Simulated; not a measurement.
The fermium ion Fm5+, configuration [Rn] 5f9 (the NIST ground configuration). Calculated with a radial shooting solver on a logarithmic mesh with Libxc functionals: Dirac Kohn-Sham, PBE, spin-unpolarised, spherical densities, finite nucleus; open shells fill j = l - 1/2 first; Fermi nuclear charge, rms radius 5.89 fm (estimated from 0.836 A^(1/3) + 0.57 fm). Some entries of the table are withheld. Estimate them.

| orbital | occ. | eigenvalue (eV) | <1/r> (bohr^-1) | r(max) (bohr) |
|---|---|---|---|---|
| 1s1/2 | 2 | -142204.0 | 143.4 | 0.006922 |
| 2s1/2 | 2 | -27493.62 | 37.02 | 0.04254 |
| 2p1/2 | 2 | -26633.49 | 37.10 | 0.02952 |
| 2p3/2 | 4 | -20787.55 | 25.12 | 0.03955 |
| 3s1/2 | 2 | -7169.683 | 13.32 | 0.1207 |
| 3p1/2 | 2 | -6766.607 | 13.26 | 0.1110 |
| 3p3/2 | 4 | -5390.522 | 10.07 | 0.1307 |
| 3d3/2 | 4 | -4754.975 | (1) | 0.09984 |
| 3d5/2 | 6 | -4490.568 | (2) | 0.1049 |
| 4s1/2 | 2 | -1960.776 | 5.717 | (3) |
| 4p1/2 | 2 | -1772.425 | 5.614 | 0.2626 |
| 4p3/2 | 4 | -1398.800 | 4.525 | 0.2998 |
| 4d3/2 | 4 | -1101.096 | 4.352 | 0.2864 |
| 4d5/2 | 6 | -1034.752 | 4.147 | 0.2967 |
| 4f5/2 | 6 | -642.5561 | 3.909 | 0.2475 |
| 4f7/2 | 8 | -624.1241 | 3.832 | 0.2519 |
| 5s1/2 | 2 | -501.7393 | 2.598 | 0.5442 |
| 5p1/2 | 2 | -423.6681 | 2.488 | 0.5549 |
| 5p3/2 | 4 | -326.5602 | 2.073 | 0.6286 |
| 5d3/2 | 4 | -211.8159 | 1.859 | 0.6644 |
| 5d5/2 | 6 | -197.3010 | 1.778 | 0.6872 |
| 6s1/2 | 2 | -121.1980 | 1.120 | 1.125 |
| 6p1/2 | 2 | -96.4061 | 1.016 | (4) |
| 6p3/2 | 4 | -78.5179 | 0.8506 | (5) |
| 5f5/2 | 6 | -70.0753 | 1.329 | 0.8012 |
| 5f7/2 | 3 | -67.7604 | 1.297 | 0.8164 |

Answer. 
(1) 3d3/2 <1/r> (bohr^-1): 9.977
(2) 3d5/2 <1/r> (bohr^-1): 9.396
(3) 4s1/2 r(max) (bohr): 0.2676
(4) 6p1/2 r(max) (bohr): 1.205
(5) 6p3/2 r(max) (bohr): 1.390

Run time: the run behind this needed 0.25 s of wall time on one thread (processor not recorded).
